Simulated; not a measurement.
Input:

```yaml
crystal:
  periodic: [false, false, false]
  atoms:
    - { symbol: C, position_ang: [-1.601858, -0.226796, -0.111807] }
    - { symbol: "N", position_ang: [-0.390883, 0.571757, -0.407016] }
    - { symbol: Si, position_ang: [1.186199, 0.318016, 0.296529] }
    - { symbol: O, position_ang: [1.843259, -1.263835, 0.107809] }
    - { symbol: F, position_ang: [2.171093, 1.510064, -0.429065] }
    - { symbol: Cl, position_ang: [1.251609, 0.56927, 2.453101] }
    - { symbol: H, position_ang: [-1.578828, -1.210802, -0.614865] }
    - { symbol: H, position_ang: [-1.71828, -0.391245, 0.973992] }
    - { symbol: H, position_ang: [-2.490891, 0.319627, -0.463936] }
    - { symbol: H, position_ang: [-0.518293, 1.397054, -0.98956] }
    - { symbol: H, position_ang: [1.912373, -1.650107, -0.794481] }
basis:
  gaussian: { orbitals: "6-31G" }
hamiltonian:
  xc: revpbe
phonons: {}
```

Command:

```bash
$ dft run input.yaml --threads 1 --pin off --max-ram 2048MiB --backend cpu --events-out ev --progress --plain --runs-dir out
```

Hardware: 1 thread of Arm Neoverse V2, on a shared host.

Question: Roughly how long does this run take, and how much memory?

Answer: 2.6 min, with a peak of 0.13 GiB, for 0 ionic steps.
